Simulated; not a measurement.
System: CH3Br2Ge, net charge 0, doublet state. SMILES: [CH3][Ge]([Br])[Br]
Geometry: optimised at B3LYP-D3(BJ)/def2-TZVP.

Wanted: atomisation energy, in kcal/mol. Terms: atomisation electronic, to ground-state atoms; 6-31G* and kin with 6d, 5d where marked; UHF or UKS for open shells; dispersion terms only where a functional's name holds one; spin-orbit terms left out; non-relativistic. First-principles rows: single points at B3LYP-D3(BJ) geometries.

```tsv
species	coefficient	E at B3LYP/6-31G*, Eh	E at wB97X-V/def2-TZVPD, Eh
[CH3][Ge]([Br])[Br]	-1	-7264.51738	-7264.63624
Br atom	+2	-2573.83974	-2573.87421
C atom	+1	-37.84628	-37.84665
Ge atom	+1	-2076.69146	-2076.71876
H atom	+3	-0.50027	-0.50049
```

 1 Eh = 627.5095 kcal/mol.

Task: Compute it at each level from the table.

Result: 
- B3LYP/6-31G*: the sum of coefficient times E is 0.79935 Eh, or 501.60 kcal/mol. Result: 501.6 kcal/mol.
- wB97X-V/def2-TZVPD: the sum of coefficient times E is 0.82094 Eh, or 515.15 kcal/mol. Result: 515.1 kcal/mol.
